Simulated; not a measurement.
Species: Mc. Configuration: [Rn] 5f14 6d10 7s2 7p3 (a chosen configuration; the ground configuration is not known). Calculated with a radial shooting solver on a logarithmic mesh with Libxc functionals: scalar-relativistic Kohn-Sham, exchange-only LDA, spin-polarised, spherical densities, finite nucleus; open shells are filled with parallel spins first (spin-orbit coupling, left out, can overturn this in heavy ions); Fermi nuclear charge, rms radius 6.1 fm (estimated from 0.836 A^(1/3) + 0.57 fm).

Unscreened Slater integrals over Kohn-Sham orbitals (cm^-1). They are taken over the spin-up orbitals.

F0(7p,7p): 60005
F2(7p,7p): 32063
F0(7p,7s): 70862
G1(7p,7s): 32492
F0(7p,6d): 74641
F2(7p,6d): 23810
G1(7p,6d): 10321
G3(7p,6d): 8155.6
F0(7p,6p): 76792
F2(7p,6p): 16529
G0(7p,6p): 2318.1
G2(7p,6p): 3229.3
F0(7s,7s): 95053
F0(7s,6d): 107750
G2(7s,6d): 36216
F0(7s,6p): 115030
G1(7s,6p): 13866
F0(6d,6d): 133620
F2(6d,6d): 71293
F4(6d,6d): 48049
F0(6d,6p): 151800
F2(6d,6p): 75700
G1(6d,6p): 85773
G3(6d,6p): 54301
F0(6p,6p): 183050
F2(6p,6p): 100380

Derived for the open shells (J is the average intra-shell exchange parameter used in DFT+U). 7p: J = F2/5 = 6413 cm^-1.

Run time: the run behind this took 0.49 s of wall time on one thread (processor not recorded).
